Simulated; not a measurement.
Input (X2C-CCSD(T)/cc-pVTZ-DK):

Input:
```yaml
crystal:
  periodic: [false, false, false]
  atoms:
    - {symbol: Si, position_ang: [-0.50392268, -0.24438052, -0.41745619]}
    - {symbol: O, position_ang: [0.79281071, 0.27433534, 0.64173807]}
    - {symbol: H, position_ang: [0.71243174, 1.22664445, 0.71048216]}
basis:
  gaussian:
    orbitals: cc-pVTZ-DK
total_charge: -1
magnetization: {spin_polarized: false}
correlation: {method: ccsd_t, electrons: outside_noble_gas}
```

Output:

```
Functional definition: HF
integrals: 0.05 GiB planned
467 factors; integrals over basis functions are off by at most 9.5e-4 eV
mean field: 0.12 GiB planned
mean field evaluation 1: about -9930.5790 eV, gradient 2.1e1 eV
mean field evaluation 2: about -9930.5873 eV, gradient 2.1e1 eV
mean field evaluation 4: about -9931.9707 eV, gradient 2.1e0 eV
mean field evaluation 8: about -9931.9948 eV, gradient 4.9e-4 eV
mean field evaluation 16: about -9930.5787 eV, gradient 2.1e1 eV
mean field evaluation 32: about -9931.4802 eV, gradient 9.3e-1 eV
mean field evaluation 64: about -9931.9948 eV, gradient 2.0e-6 eV
mean field evaluation 96: about -9926.2288 eV, gradient 2.3e-4 eV
mean field evaluation 128: about -9926.2959 eV, gradient 2.0e0 eV
mean field -9931.99476855 eV, -364.9940755964 hartree, gradient 2.0e-6 eV, S^2 0.000000; 6 other end points of the search recorded, 0 dependent functions left out; unrestricted orbitals would lower it
mean field evaluation 160: about -9933.0159 eV, gradient 8.2e-4 eV
determinant -9931.99476855 eV, -364.9940755964 hartree, with singles and doubles -9942.16636389 eV, -365.3678748307 hartree
determinant -9931.43391736 eV, -364.9734646953 hartree, with singles and doubles -9941.57067975 eV, -365.3459838422 hartree
unrestricted determinant -9933.01587497 eV, -365.0316005653 hartree, S^2 1.0396
6 core orbitals not correlated
reference -9931.99476855 eV, -364.9940755964 hartree; 6, 6 occupied and 66, 66 virtual orbitals, 467 factors
second order -9.57917186 eV of doubles, -0.00000000 eV of singles
coupled cluster: 0.14 GiB planned
cycle   1  -10.09280768 eV  change   -7.4e-1 eV  update   2.0e-2
cycle   2  -10.11387531 eV  change   -2.1e-2 eV  update   4.8e-3
cycle   3  -10.11264236 eV  change    1.2e-3 eV  update   2.9e-3
cycle   4  -10.11296491 eV  change   -3.2e-4 eV  update   2.1e-3
cycle   5  -10.11470263 eV  change   -1.7e-3 eV  update   1.3e-3
cycle   6  -10.11499672 eV  change   -2.9e-4 eV  update   6.4e-4
cycle   7  -10.11574958 eV  change   -7.5e-4 eV  update   2.4e-4
cycle   8  -10.11585520 eV  change   -1.1e-4 eV  update   9.7e-5
cycle   9  -10.11582368 eV  change    3.2e-5 eV  update   3.7e-5
cycle  10  -10.11581212 eV  change    1.2e-5 eV  update   1.8e-5
cycle  11  -10.11581866 eV  change   -6.5e-6 eV  update   9.6e-6
coupled cluster: 0.14 GiB planned
perturbative correction -0.42128418 eV, -0.0154819082 hartree
Total energy: -9942.53187140 eV, -365.3813069837 hartree
Relativity: scalar
```
